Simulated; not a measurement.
Effect of the nuclear size on the seaborgium ion Sg2+, [Rn] 5f14 6d3 7s1. Calculated with a radial shooting solver on a logarithmic mesh with Libxc functionals: Dirac Kohn-Sham, PBE, spin-unpolarised, spherical densities, finite nucleus; open shells are shared between the two j in proportion to 2j + 1; Fermi nuclear charge, rms radius 5.97 fm. The rms radius is varied about that value; shifts are against it.

rms radius (fm)  total energy shift (eV)  density at nucleus (e/bohr^3)  1s1/2 shift (meV)  2s1/2 shift (meV)  6s1/2 shift (meV)  6p1/2 shift (meV)  7s1/2 shift (meV)  6d5/2 shift (meV)  7p1/2 (empty) shift (meV)
5.3103                              -302                      2.254e+07            -111000             -22000              -91.3              -7.78              -11.9               2.84                     -0.220
5.4236                              -251                      2.216e+07             -92000             -18200              -75.7              -6.46              -9.91               2.36                     -0.183
5.9666                                 0                      2.053e+07              0.000              0.000              0.000              0.000              0.000              0.000                      0.000
6.3723                               190                      1.947e+07              69900              13800               57.4               4.93               7.51              -1.79                      0.143
6.8795                               432                       1.83e+07             159000              31300                130               11.2               17.0              -4.06                      0.329

Slopes of the eigenvalues against <r^2> in GHz/fm^2, as finite differences over the two radii next to the reference (eigenvalue slopes, not the field-shift constants of lines): 1s1/2 3500000, 2s1/2 692000, 6s1/2 2870, 6p1/2 246, 7s1/2 376, 6d5/2 -89.6, 7p1/2 (empty) 7.05.

Run times: 5 timed runs behind this took 0.18 to 0.19 s of wall time each (median 0.18 s), on one thread (processor not recorded).
